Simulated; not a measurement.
The structure below was handed to an optimiser as a first guess. [SnF3]+ (intended: SMILES [F][Sn+]([F])[F]), every atom displaced at random, sigma 0.30 A.

```xyz
4

Sn    -0.1187     0.0032     0.0056
F     -1.6174    -0.9801     0.0813
F     -0.2712     1.5332    -1.1435
F      2.0072    -0.5563     1.0565
```
Charge +1, spin multiplicity 1.

Problem. Where does a relaxation with PBE0/def2-TZVP with def2 ECPs, restricted as run take it?

Solution. After 6 energy evaluations the energy has fallen by 56.4 kcal/mol and the intended bonds are there. Against the start: Newly counted as bonds: Sn1–F4 (2.44 → 1.84 Å). The end point (D3h): minimum.

Final geometry:
Bond lengths (Å): Sn1–F2 1.837, Sn1–F3 1.837, Sn1–F4 1.837; angles (°): F2–Sn1–F3 120.0, F2–Sn1–F4 120.0, F3–Sn1–F4 120.0.

Bonds are judged by distance (1.2 times the sum of covalent radii, 1.32 for bridging hydrogen, 1.5 where pieces are held stiffly; atoms across a flat four-ring of two O, N, S or halogen bridges, and doubly bridged s-block atoms, are not joined).
